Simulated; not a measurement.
A made-up structure of CH₄BNS, closed shell:

```xyz
8
angstrom
C 0.2376 0.2967 -0.2337
N -0.1823 1.1608 -1.0166
B 0.7071 -0.6477 0.6226
S -0.3548 -1.8105 1.5268
H -0.4244 2.0993 -0.6988
H -0.3024 0.9695 -2.0113
H 1.8830 -0.7399 0.8094
H -1.5368 -1.3839 1.0518
```

It is relaxed with PBE-D4/def2-SVP and then PBE0-D4/def2-TZVP. Atoms count as bonded within 1.22 times the sum of their covalent radii (H–H: 0.88 Å). The end point is not checked to be a true minimum.

Task: Does its bonding change? (Judge from chemistry; the calculation decides.)

Result: Computed: No: no bond forms or breaks.

Where it ends: The first stage lowers the energy by 0.23 eV in 9 steps. It ends as CH₄BNS ([NH2][C][BH][SH]):
```
8
angstrom
C 0.2136 0.3082 -0.2472
N -0.1704 1.2071 -1.0557
B 0.6800 -0.6766 0.6451
S -0.3399 -1.8699 1.5806
H -0.3947 2.1557 -0.7614
H -0.2761 1.0429 -2.0550
H 1.8643 -0.7340 0.8034
H -1.5498 -1.4891 1.1405
```

Labels in which every atom is bracketed show which atoms are joined, not bond orders.

For scale, one of the runs: PBE0-D4/def2-TZVP relaxation, 154 basis functions, launched by `dft run in.yaml --threads 2 --pin off --events-out ev --progress --plain --max-ram 4352MiB`. Hardware: 2 CPU threads of an Arm Neoverse V2, shared host. Wall time about 22 s.
